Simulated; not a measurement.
Energy profile

The step: CH₄BBrS ([CH3][B]([SH])[Br]) → CH₃BS ([CH3][B][S]) + HBr; bonds formed: Br2–H4; bonds broken: B1–Br2, S3–H4 (atoms numbered as in the saddle structure below).

```
atom    x (Å)    y (Å)    z (Å)
  B1  -0.5459  -0.0801  -0.0281
 Br2   0.6607  -0.8896  -2.0872
  S3  -2.1097  -0.4844  -0.4848
  H4  -0.9387  -0.8934  -1.6735
  C5   0.5327   0.4814   0.8946
  H6   0.0679   0.8506   1.8138
  H7   1.0683   1.3031   0.4135
  H8   1.2649  -0.2876   1.1517
```

Electronic energies by CCSD(T) at an estimated basis limit (MP2 extrapolated from triple and quadruple zeta, plus CCSD(T) − MP2 in triple zeta), on PBE0-D4/def2-TZVP structures; CH4BBrS, singlet; no counterpoise correction. Program: an electronic-structure code. Basis: def2-TZVPP and def2-QZVPP. Cores are frozen in the correlated methods. Filled d shells of the heavier atoms are correlated. The def2 sets are not built for correlating such inner shells, so the correlated values are less sure here. Extrapolation: Hartree–Fock as exp(−7.88 √X), correlation as X^−2.97.

Give the profile in kcal/mol, counted from the start structure. (To be estimated.)

The calculation gives:
| point | kcal/mol |
| --- | --- |
| start structure | 0.00 |
| saddle | 44.60 |
| end structure | 25.56 |
| separated: CH3BS (linked as [CH3][B][S]; B1, S3, C5, H6, H7, H8; singlet) + HBr (Br2, H4; singlet) | 28.72 |

T1 diagnostic: at most 0.016. The end structure is not quite a true minimum (one mode of 35i cm⁻¹).

For scale, one of the runs: CCSD(T)/def2-TZVPP, 208 basis functions, launched by `dft run in.yaml --threads 4 --pin off --events-out ev --progress --plain --max-ram 9574MiB`. The run took 110 s on 4 CPU threads of an Intel Xeon (shared host), with 2.8 GiB of host memory at its peak.
